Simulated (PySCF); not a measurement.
Method used: core-valence-separated Tamm–Dancoff BHandHLYP/aug-pcX-1 (pcseg-1 on H) in PySCF, non-relativistic, gas phase, PBE0-D3(BJ)/def2-SVP geometry. Absolute energies from this functional tend to lie a few eV below measured edges; no shift was applied.

Main lines of an unknown, eV (oscillator strength): C K: 283.7 (0.051), 284.4 (0.064), 284.9 (0.054), 285.4 (0.071), 286.0 (0.015); O K: 533.0 (0.031), 534.2 (0.015), 534.6 (0.011), 534.6 (0.005), 535.6 (0.009). Listed: the first five lines at most of each edge with a tenth or more of its strongest line's intensity; roots within 0.03 eV on the same or equivalent atoms are summed. Only the lowest roots were sought, and the top ones are left out.

Question: Which candidate gives them?
A. `C=CC(=C)C(=O)O`
B. `C=C=CC(=O)OC`
C. `OCc1ccco1`
D. `COc1ccoc1`

Answer: D. 

- `COc1ccoc1`: C K: 283.7 (0.051), 284.4 (0.064), 284.9 (0.054), 285.4 (0.071), 286.0 (0.015); O K: 533.0 (0.031), 534.2 (0.015), 534.6 (0.011), 534.6 (0.005), 535.6 (0.009). First C line listed at 283.7 eV, hole on the aromatic CH carbon (1s→π*); first O line listed at 533.0 eV, hole on the furan-type oxygen.
- `C=C=CC(=O)OC`: C K: 282.6 (0.068), 283.1 (0.039), 283.1 (0.058), 283.4 (0.065), 285.2 (0.079); O K: 529.2 (0.041), 532.6 (0.018), 534.3 (0.005), 534.7 (0.020), 534.9 (0.006). First C line listed at 282.6 eV, hole on the central carbon of cumulated double bonds; first O line listed at 529.2 eV, hole on the ester carbonyl oxygen (1s→π*).
- `OCc1ccco1`: C K: 283.6 (0.015), 283.7 (0.095), 284.4 (0.048), 284.4 (0.079), 285.9 (0.013); O K: 532.4 (0.017), 532.9 (0.032), 533.4 (0.031), 534.3 (0.004), 534.9 (0.004). First C line listed at 283.6 eV, hole on the aromatic CH carbon; first O line listed at 532.4 eV, hole on the alcohol oxygen.
- `C=CC(=C)C(=O)O`: C K: 281.8 (0.061), 282.1 (0.059), 282.7 (0.035), 282.9 (0.059), 285.0 (0.076); O K: 529.1 (0.042), 532.6 (0.013), 533.3 (0.024), 535.1 (0.008). First C line listed at 281.8 eV, hole on the terminal =CH2 carbon (1s→π*); first O line listed at 529.1 eV, hole on the acid carbonyl oxygen (1s→π*).

One conformer each; other structures than these candidates weren't tested.

Shape of the structure used: `[CH3:1][O:2][c:3]1[cH:4][cH:5][o:6][cH:7]1`: C1–O2–C3–C4 180°.

Cost: 4 timed runs behind this (inputs of 13 atoms) took 26 to 78 s of wall time each, on one thread of Arm Neoverse V1 or Intel Xeon Platinum 8488C (where recorded). Some hosts were shared, so the times are rough.
